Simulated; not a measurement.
Cost and result for the atomization energy of C2H7B2N (12 atoms, 14 bonds).

```xyz
12

B    -0.400    0.682   -1.135
C    -0.157    0.454    0.310
N     0.640    1.191    1.144
B     0.068   -0.908   -0.849
C    -0.487   -0.955    0.640
H    -0.986   -0.418   -1.550
H    -0.329    1.543   -1.946
H     1.173    1.947    0.750
H     1.086    0.713    1.909
H     0.783   -1.638   -1.461
H    -1.535   -1.195    0.785
H     0.143   -1.415    1.403
```

The species carries charge 0 and has multiplicity 1. The bonds changed during the relaxation, so this is another structure than the one it started from. The structure was optimised at the PBE0-D4/def2-TZVP level. It is one conformer, not always the lowest. Program: an electronic-structure code. All runs use 4 threads of an Arm Neoverse V1 on a shared host. Times are those of one run each, without the atoms' runs, and a repeat can differ threefold. Electronic energies, without spin–orbit coupling; frozen cores. CCSD(T)/CBS adds CCSD(T) − MP2 in def2-TZVPP to the MP2 limit, and its time is that of the two runs behind it. T1 = 0.011. B3LYP takes the VWN-RPA correlation (the form of Gaussian; ORCA's B3LYP/G).

CCSD(T)/CBS is a level of theory with its own doubt, some kJ/mol a heavy atom from the limit and from the frozen cores, so smaller differences don't rank the functionals.

```
                             level  functions  wall time  atomization (kJ/mol)  difference from CCSD(T)/CBS  per bond
                PBE0-D4/def2-TZVPP        253      2.4 s                4674.5                         96.6       6.9
   PBE-D4/def2-TZVPP (with forces)        253      2.6 s                4752.7                        174.8      12.5
 B3LYP-D4/def2-TZVPP (with forces)        253        4 s                4624.0                         46.1       3.3
r2SCAN-D4/def2-TZVPP (with forces)        253      4.6 s                4649.3                         71.4       5.1
                 B2PLYP/def2-TZVPP        253        5 s                4568.7                         -9.2      -0.7
                ωB97X-V/def2-TZVPP        253        7 s                4620.1                         42.2       3.0
  ωB97M-V/def2-TZVPP (with forces)        253       10 s                4635.4                         57.5       4.1
                    MP2/def2-QZVPP        495       23 s                4621.6                         43.7       3.1
                CCSD(T)/def2-TZVPP        253      110 s                4466.7                       -111.2      -7.9
                 CCSD(T)/CBS(def2)          –    2.3 min                4577.9                          0.0       0.0
```

In def2-TZVPP, CCSD(T) changes the Hartree–Fock value by +1098.8 kJ/mol (the triples alone add +73.2 kJ/mol) and MP2 changes it by +1188.0 kJ/mol; breaking electron pairs costs correlation energy, which Hartree–Fock lacks. The D4 term adds +34.7 kJ/mol with B3LYP and +18.0 kJ/mol with PBE0; it sums over pairs of atoms, weighted by their polarisabilities, and B3LYP, whose exchange is more repulsive, gets the larger term. From PBE to PBE0 (25 % exact exchange), in def2-TZVPP and without D4, the atomization energy moves by −74.6 kJ/mol: exact exchange takes away binding that semilocal exchange gives to molecules.
